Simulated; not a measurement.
The same ligand exchange along the group B, Al, In.

Program: an electronic-structure code. Geometries: PBE0-D4/def2-TZVP. ΔE: electronic, gas phase. CCSD(T)/CBS is the MP2 limit (def2-TZVPP, def2-QZVPP) plus CCSD(T) − MP2 in def2-TZVPP, frozen cores. DFT in def2-TZVPP. Elements past krypton have def2 core potentials. For Ge, I, In outer-core shells are correlated without core-valence functions, which leaves a few kJ/mol of doubt a bond. Scalar relativity is left out up to krypton.

| reaction | CCSD(T)/CBS(def2) (kcal/mol) |
| --- | --- |
| `C[B](F)[GeH3]` + HI → `CB(F)I` + GeH₄ | -19.8 |
| `[CH3][Al]([F])[GeH3]` + HI → `[CH3][Al]([F])[I]` + GeH₄ | -31.1 |
| `[CH3][In]([F])[GeH3]` + HI → `[CH3][In]([F])[I]` + GeH₄ | ? |

Problem. Fill in the missing values. (An estimate is asked.)

Solution. The calculation gave: `[CH3][In]([F])[GeH3]` + HI → `[CH3][In]([F])[I]` + GeH₄: -22.8 kcal/mol.

Largest T1 diagnostic: 0.014, for `[CH3][In]([F])[GeH3]`.

Wall-clock times of runs on species here: PBE0-D4/def2-TZVP vibrational analysis (8 runs), 3.6 s to 2.6 min each. They ran on 2 to 4 threads of AMD EPYC 9R45 or Arm Neoverse V2 (where recorded). Some shared hosts; development build.
